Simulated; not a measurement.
Ideal-gas functions of CH3F3OSn, SMILES `C[O][Sn]([F])([F])[F]` at 500 K and 1 bar, from a frequency run at PBE0-D4/def2-TZVP.

Molar mass 206.74 g/mol, point group Cs (symmetry number 1), electronic degeneracy 1, moments of inertia 180.175, 300.268, 303.727 u Å². Harmonic wavenumbers (cm⁻¹, unscaled): 21, 99, 103, 155, 159, 187, 192, 258, 596, 655, 663, 677, 1087, 1174, 1190, 1476, 1493, 1497, 3030, 3101, 3130.

Use S(trans) = R[1.5 ln M + 2.5 ln T − 1.1517]; rotational temperatures θ = 24.2544 K / I; S(rot) = R[ln(√π/σ · √(T³/θAθBθC)) + 1.5]; for each mode x = 1.438777 ν̃/T, S = R[x/(eˣ − 1) − ln(1 − e⁻ˣ)] and H = RT x/(eˣ − 1); 1 cm⁻¹ = 0.0119627 kJ/mol; R = 8.31446 J/(mol·K).

**Question.** By hand: the entropy, in J/(mol·K).

**Answer.** Translation 186.1. Rotation: θ = 0.1346, 0.0808, 0.0799 K, giving 124.0. Vibration, mode by mode: 31.65, 18.78, 18.46, 15.10, 14.89, 13.57, 13.35, 10.98, 4.78, 4.18, 4.10, 3.97, 1.56, 1.28, 1.23, 0.63, 0.61, 0.60, 0.01, 0.01, 0.01, in all 159.7. Electronic 0.0. Sum 469.8 J/(mol·K).

**Question.** By hand: H − E and G − E in kJ/mol, counted from the electronic energy.

**Answer.** Zero-point energy ½ × 20943 × 0.0119627 = 125.3; thermal vibration 34.9; translation, rotation and pV give 4 RT = 16.6. H − E = 176.8 kJ/mol, and G − E = 176.8 − 500 × 469.8/1000 = -58.1 kJ/mol.

Vibration gives 34 % of the entropy, 68.9 J/(mol·K) of it from the modes under 150 cm⁻¹: soft modes count most, and the harmonic formula is weakest for them. The sum counts one conformer and one mirror image; others add a mixing term.

Wall times of runs on this molecule (9 atoms): PBE0-D4/def2-TZVP relaxation, 25 s; PBE0-D4/def2-TZVP vibrational analysis, 2.4 min. They ran on 4 threads (processor not recorded). The program was a development build.
